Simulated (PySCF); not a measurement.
Correlation energy of Rn (radon, neutral)

[Xe] 4f14 5d10 6s1 6p6 7s1, high-spin 3S determinant (an excited configuration). Calculation: PySCF 2.14, in aug-cc-pVTZ-PP with one added diffuse shell each of d, f type with ECP60MDF (6s5p5d3f, 67 functions); scalar relativity through the core potential. Frozen: 5s2 5p6 5d10; 8 electrons correlated.

```json
{"level": "CCSD", "correlation energy (mhartree)": "-299.06"}
{"level": "(T)", "correlation energy (mhartree)": "-92.02"}
{"level": "CCSD(T)", "correlation energy (mhartree)": "-391.08"}
```

Diagnostics: T1 = 0.025, D1 = 0.0647, largest double amplitude 0.340.

The outer electron is Rydberg-like, and this basis confines it to a smaller radius and binds it less than a complete one would. A double-excitation amplitude exceeds 0.15, a sign of near-degeneracy.

Cost of the coupled-cluster step: roughly 8 core-seconds, for 8 correlated electrons.
